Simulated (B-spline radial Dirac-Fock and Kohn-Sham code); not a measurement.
The computed values come from a radial finite-basis atomic code: Dirac-Fock ΔSCF + Breit + QED. Free atoms and ions in their tabulated ground configurations, energies from the vacuum level.

Q: Order these levels by binding energy, lowest first.
A. V⁴⁺ 3p1/2
B. Np³⁺ 5d5/2
C. Lv 5f5/2
D. Nd³⁺ 4d5/2
E. No⁴⁺ 6s
F. Sm⁴⁺ 5p3/2

A: F (69.35 eV), A (106.7 eV), E (121.1 eV), B (134.4 eV), C (138.6 eV), D (157.7 eV).

Q: Order these levels by binding energy, lowest first.
A. Rn⁴⁺ 5s
B. Sn 3d3/2
C. Ac⁴⁺ 4f7/2
D. K 2p1/2
E. Pd⁵⁺ 3d5/2
F. Og 5d3/2

A: A (268.0 eV), D (303.1 eV), C (352.6 eV), E (426.5 eV), F (442.4 eV), B (501.6 eV).
